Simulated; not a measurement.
```yaml
crystal:
  periodic: [false, false, false]
  atoms:
    - {symbol: Sn, position_ang: [-0.152642, 1.121945, -1.783238]}
    - {symbol: Sn, position_ang: [-2.166079, -0.667678, 0.083229]}
    - {symbol: Sn, position_ang: [0.858098, -1.930491, 0.002451]}
    - {symbol: Sn, position_ang: [0.280786, 1.037555, 1.613389]}
    - {symbol: O, position_ang: [-1.291669, 1.290057, 0.057733]}
    - {symbol: O, position_ang: [-0.473814, -0.965065, -1.381672]}
    - {symbol: O, position_ang: [1.941112, -0.048582, 0.357395]}
    - {symbol: O, position_ang: [1.527707, 1.189866, -0.363053]}
    - {symbol: O, position_ang: [-0.523497, -1.027596, 1.413767]}
basis:
  gaussian: {orbitals: def2-TZVPD}
total_charge: -1
magnetization: {spin_polarized: true, initial_magnetization: 1}
hamiltonian: {xc: pbe0, dispersion: d4}
scf: {omitted_lower_state_checks: [starts]}
output: {orbitals: {seedname: orbitals}}
```

```sh
$ dft run in.yaml --threads 4 --pin off --events-out ev --progress --plain --max-ram 4787MiB
```

Q: Does this run fit into the memory that it is given?

A: No. It has 424 basis functions, and the program plans for 8 GiB where 5 GiB are given.

The PBE0-D4/def2-TZVPD single point behind this (9 atoms in its input) lasted 15 s of wall time on 4 threads of AMD EPYC 7B13. The host was shared, so the time is rough. The program was a development build.
